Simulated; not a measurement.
Consider the substitution at a C–Ga bond: `F[CH2][GaH][SnH3]` + `[OH][SnH3]` → `FC[O][SnH3]` + `[GaH2][SnH3]`.

Gas-phase electronic energies from the program, PBE0-D4/def2-TZVP geometries. CBS: MP2 limit from def2 TZ/QZ plus the TZ coupled-cluster correction, frozen cores. Functionals use def2-TZVPP. B3LYP here is the variant with VWN-RPA as its local correlation; programs differ in this. HSE06 is defined as in plane-wave codes. def2 core potentials past Kr. For Ga, Sn outer-core shells are correlated without core-valence functions, which leaves a few kJ/mol of doubt a bond. Scalar relativity is left out up to krypton. Each species was taken in one conformer, which may not be the lowest.

`F[CH2][GaH][SnH3]`:

Z-matrix (Å, degrees):
```
C
Ga 1 1.994
F 1 1.392 2 111.7
H 1 1.097 2 111.0 3 120.6
H 1 1.097 2 111.0 3 -120.6
Sn 2 2.616 1 117.9 3 0.0
H 2 1.576 1 117.6 3 -180.0
H 6 1.710 2 111.0 1 59.3
H 6 1.711 2 113.0 1 179.8
H 6 1.710 2 111.0 1 -59.8
```

`[OH][SnH3]`:

Cartesian coordinates in Å:
```
O 1.158 -0.734 -0.612
Sn -0.438 0.065 0.221
H 1.800 -0.083 -0.902
H -1.194 1.085 -0.923
H 0.057 0.955 1.595
H -1.383 -1.288 0.621
```

`FC[O][SnH3]`:

Z-matrix (Å, degrees):
```
C
O 1 1.354
F 1 1.398 2 110.7
H 1 1.095 2 109.7 3 117.5
H 1 1.100 2 113.4 3 -117.9
Sn 2 1.991 1 118.4 3 47.9
H 6 1.700 2 101.6 1 159.4
H 6 1.699 2 108.3 1 -81.6
H 6 1.705 2 106.3 1 40.5
```

`[GaH2][SnH3]`:

```xyz
7

Ga   -0.484    1.395    0.447
Sn    0.327   -0.970   -0.332
H     0.559    2.455    0.959
H    -2.010    1.775    0.429
H    -0.831   -1.811   -1.269
H     1.763   -0.888   -1.258
H     0.675   -1.956    1.024
```

```json
{"level": "PBE-D4", "ΔE (kcal/mol)": "2.9", "difference from CCSD(T)/CBS": "-0.9"}
{"level": "revPBE-D4", "ΔE (kcal/mol)": "2.8", "difference from CCSD(T)/CBS": "-1.0"}
{"level": "BLYP-D4", "ΔE (kcal/mol)": "2.8", "difference from CCSD(T)/CBS": "-1.0"}
{"level": "r2SCAN-D4", "ΔE (kcal/mol)": "1.7", "difference from CCSD(T)/CBS": "-2.1"}
{"level": "B97M-V", "ΔE (kcal/mol)": "-0.2", "difference from CCSD(T)/CBS": "-4.0"}
{"level": "PBE0-D4", "ΔE (kcal/mol)": "2.2", "difference from CCSD(T)/CBS": "-1.6"}
{"level": "B3LYP-D4", "ΔE (kcal/mol)": "2.2", "difference from CCSD(T)/CBS": "-1.6"}
{"level": "r2SCAN0-D4", "ΔE (kcal/mol)": "1.4", "difference from CCSD(T)/CBS": "-2.4"}
{"level": "HSE06-D4", "ΔE (kcal/mol)": "2.2", "difference from CCSD(T)/CBS": "-1.6"}
{"level": "BHLYP-D4", "ΔE (kcal/mol)": "0.9", "difference from CCSD(T)/CBS": "-2.9"}
{"level": "CAM-B3LYP-D4", "ΔE (kcal/mol)": "1.2", "difference from CCSD(T)/CBS": "-2.6"}
{"level": "ωB97X-V", "ΔE (kcal/mol)": "1.0", "difference from CCSD(T)/CBS": "-2.8"}
{"level": "B2PLYP", "ΔE (kcal/mol)": "2.4", "difference from CCSD(T)/CBS": "-1.4"}
{"level": "PBE-QIDH", "ΔE (kcal/mol)": "2.0", "difference from CCSD(T)/CBS": "-1.8"}
{"level": "PBE", "ΔE (kcal/mol)": "2.9", "difference from CCSD(T)/CBS": "-0.9"}
{"level": "revPBE", "ΔE (kcal/mol)": "3.6", "difference from CCSD(T)/CBS": "-0.2"}
{"level": "BLYP", "ΔE (kcal/mol)": "3.1", "difference from CCSD(T)/CBS": "-0.7"}
{"level": "r2SCAN", "ΔE (kcal/mol)": "1.7", "difference from CCSD(T)/CBS": "-2.1"}
{"level": "PBE0", "ΔE (kcal/mol)": "2.2", "difference from CCSD(T)/CBS": "-1.6"}
{"level": "B3LYP", "ΔE (kcal/mol)": "2.3", "difference from CCSD(T)/CBS": "-1.5"}
{"level": "r2SCANh", "ΔE (kcal/mol)": "1.5", "difference from CCSD(T)/CBS": "-2.3"}
{"level": "HSE06", "ΔE (kcal/mol)": "2.2", "difference from CCSD(T)/CBS": "-1.6"}
{"level": "BHLYP", "ΔE (kcal/mol)": "0.8", "difference from CCSD(T)/CBS": "-3.0"}
{"level": "CAM-B3LYP", "ΔE (kcal/mol)": "1.2", "difference from CCSD(T)/CBS": "-2.6"}
{"level": "LC-ωPBE", "ΔE (kcal/mol)": "2.1", "difference from CCSD(T)/CBS": "-1.7"}
{"level": "RPA@PBE/def2-TZVPP", "ΔE (kcal/mol)": "1.6", "difference from CCSD(T)/CBS": "-2.2"}
{"level": "MP2/def2-SVP", "ΔE (kcal/mol)": "-3.1", "difference from CCSD(T)/CBS": "-6.9"}
{"level": "CCSD/def2-SVP", "ΔE (kcal/mol)": "-4.3", "difference from CCSD(T)/CBS": "-8.1"}
{"level": "CCSD(T)/def2-SVP", "ΔE (kcal/mol)": "-4.3", "difference from CCSD(T)/CBS": "-8.1"}
{"level": "HF/def2-TZVPP", "ΔE (kcal/mol)": "-1.8", "difference from CCSD(T)/CBS": "-5.6"}
{"level": "MP2/def2-TZVPP", "ΔE (kcal/mol)": "3.5", "difference from CCSD(T)/CBS": "-0.3"}
{"level": "SCS-MP2/def2-TZVPP", "ΔE (kcal/mol)": "2.5", "difference from CCSD(T)/CBS": "-1.3"}
{"level": "CCSD/def2-TZVPP", "ΔE (kcal/mol)": "2.1", "difference from CCSD(T)/CBS": "-1.7"}
{"level": "CCSD(T)/def2-TZVPP", "ΔE (kcal/mol)": "2.2", "difference from CCSD(T)/CBS": "-1.6"}
{"level": "HF/def2-QZVPP", "ΔE (kcal/mol)": "-1.8", "difference from CCSD(T)/CBS": "-5.6"}
{"level": "MP2/def2-QZVPP", "ΔE (kcal/mol)": "4.4", "difference from CCSD(T)/CBS": "0.6"}
{"level": "SCS-MP2/def2-QZVPP", "ΔE (kcal/mol)": "3.4", "difference from CCSD(T)/CBS": "-0.4"}
{"level": "HF/CBS(def2)", "ΔE (kcal/mol)": "-1.8", "difference from CCSD(T)/CBS": "-5.6"}
{"level": "MP2/CBS(def2)", "ΔE (kcal/mol)": "5.1", "difference from CCSD(T)/CBS": "1.3"}
{"level": "CCSD/CBS(def2)", "ΔE (kcal/mol)": "3.7", "difference from CCSD(T)/CBS": "-0.1"}
{"level": "CCSD(T)/CBS", "ΔE (kcal/mol)": "3.8", "difference from CCSD(T)/CBS": "0"}
```

Largest T1 diagnostic among the species: 0.014.

Leaving LDA and LC-ωPBE aside and taking each functional with its dispersion term where it has one, the values spread over 3.1 kcal/mol, from B97M-V to PBE-D4. LDA lies −2.2 kcal/mol from PBE without D4. From PBE to PBE0 (25 % exact exchange), in def2-TZVPP and without D4, ΔE moves by −0.7 kcal/mol.

CCSD(T)/CBS has its own doubt, a few kJ/mol and more with outer-core shells, so smaller differences from it don't rank the levels.

Wall times of runs on species here (6 to 10 atoms): revPBE-D4/def2-TZVPP single point (4 runs), 0.65 to 4 s each on 2 to 4 threads; PBE0-D4/def2-TZVPP single point (4 runs), 0.8 to 7 s each on 2 to 4 threads; CAM-B3LYP-D4/def2-TZVPP single point (4 runs), 0.9 to 8 s each on 2 to 4 threads; CCSD(T)/def2-SVP single point (4 runs), 0.7 to 23 s each on 2 to 4 threads; PBE0-D4/def2-TZVP relaxation (4 runs), 5.5 s to 4.9 min each on 2 to 4 threads; CCSD(T)/def2-QZVPP single point, 1.9 min on 4 threads. They ran on various Arm Neoverse and Intel Xeon processors (where recorded). Some hosts were shared, and the program was a development build.
